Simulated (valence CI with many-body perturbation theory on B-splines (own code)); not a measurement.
The numbers below are computed, except where a source is named.
## Ladder of approximations for Db LXXII

Level of theory: configuration interaction combined with many-body perturbation theory (CI+MBPT): six valence electrons over a frozen Dirac-Fock core [Ar] 3d10, a basis of 9 s, 9 p, 8 d, 6 f, 3 g, 1 h functions for each j, with the one-electron correlation potential Σ1, the two-electron term Σ2, the three-electron term Σ3, Breit, model QED; selected CI, second order for the rest, scaled by the run's own slope (own B-spline code, finite nucleus).

No measured spectrum was set against this ion. As an estimate, large intervals hold to a few tenths of a per cent, small ones and those within an open d or f shell to about a per cent. Among the levels kept, up to 690 cm⁻¹ of a level comes from second order outside the variational space, and about a tenth of that is noise between levels of different J, which matters for small intervals.

Each rung adds one term. CI alone is the Dirac-Coulomb CI over the frozen core; QED comes last and gives the full result, which names the levels. Energies are above (4s^2 4p1/2^2 4p3/2^2) J=2 on the same rung, in eV.

Levels are named by their leading jj configuration (3d3/2^4 stands for four electrons in 3d with j = 3/2), which in mixed levels can hold well under half, so a name can repeat and another be missing.

| Level | CI alone | + Σ1 | + Σ2 | + Σ3 | + Breit | Full |
| --- | --- | --- | --- | --- | --- | --- |
| (4s^2 4p1/2^2 4p3/2^2) J=0 | 14.64 | 14.64 | 14.49 | 14.44 | 14.66 | 14.66 |
| (4s^2 4p1/2^2 4p3/2 4d3/2) J=2 | 272.83 | 272.40 | 272.02 | 272.07 | 271.76 | 270.34 |
| (4s^2 4p1/2^2 4p3/2 4d3/2) J=0 | 277.65 | 277.22 | 276.83 | 276.88 | 276.84 | 275.41 |
| (4s^2 4p1/2^2 4p3/2 4d3/2) J=1 | 279.57 | 279.14 | 278.64 | 278.67 | 278.40 | 276.97 |
| (4s^2 4p1/2^2 4p3/2 4d3/2) J=3 | 280.02 | 279.59 | 279.18 | 279.19 | 278.70 | 277.28 |
| (4s^2 4p1/2^2 4p3/2 4d5/2) J=4 | 399.04 | 398.87 | 398.47 | 398.52 | 396.09 | 394.93 |
| (4s^2 4p1/2^2 4p3/2 4d5/2) J=2 | 407.34 | 407.16 | 406.39 | 406.42 | 404.14 | 402.97 |
| (4s^2 4p1/2^2 4p3/2 4d5/2) J=3 | 424.10 | 423.92 | 422.57 | 422.52 | 420.15 | 418.99 |
| (4s^2 4p1/2^2 4p3/2 4d5/2) J=1 | 430.35 | 430.18 | 429.04 | 428.96 | 426.87 | 425.71 |
| (4s^2 4p1/2^2 4d3/2^2) J=2 | 551.18 | 550.32 | 549.52 | 549.60 | 548.97 | 546.12 |
| (4s^2 4p1/2^2 4d3/2^2) J=0 | 566.75 | 565.90 | 564.95 | 564.98 | 564.66 | 561.81 |
| (4s^2 4p1/2 4p3/2^3) J=1 | 645.59 | 646.32 | 647.05 | 647.06 | 640.32 | 640.42 |
| (4s^2 4p1/2 4p3/2^3) J=2 | 651.93 | 652.65 | 653.30 | 653.30 | 646.43 | 646.50 |
| (4s^2 4p1/2^2 4d3/2 4d5/2) J=3 | 682.65 | 682.07 | 680.99 | 681.05 | 678.34 | 675.84 |
| (4s^2 4p1/2^2 4d3/2 4d5/2) J=4 | 685.65 | 685.13 | 684.24 | 684.29 | 681.31 | 678.97 |
| (4s^2 4p1/2^2 4d3/2 4d5/2) J=2 | 689.83 | 689.25 | 687.99 | 688.03 | 685.39 | 682.87 |
| (4s^2 4p1/2^2 4d3/2 4d5/2) J=1 | 694.52 | 693.92 | 692.47 | 692.51 | 690.18 | 687.59 |
| (4s^2 4p1/2^2 4p3/2 4f5/2) J=3 | 709.79 | 709.48 | 708.33 | 707.99 | 704.81 | 703.24 |
| (4s^2 4p1/2^2 4p3/2 4f5/2) J=2 | 715.65 | 715.37 | 714.22 | 713.83 | 710.66 | 709.14 |

Question: How does the ionisation energy move along the ladder, and which term matters most?

Answer: CI alone 5453.4, + Σ1 5455.1, + Σ2 5456.0, + Σ3 5455.3, + Breit 5449.8, + QED 5448.7 eV. The largest step is Breit, -5.4 eV. NIST lists 5450 ± 60 eV (theoretical).

Cost: the run behind this took 11 min of wall time on one thread of Intel Xeon at 2.3 GHz. The host was shared with other jobs, which can slow a run.
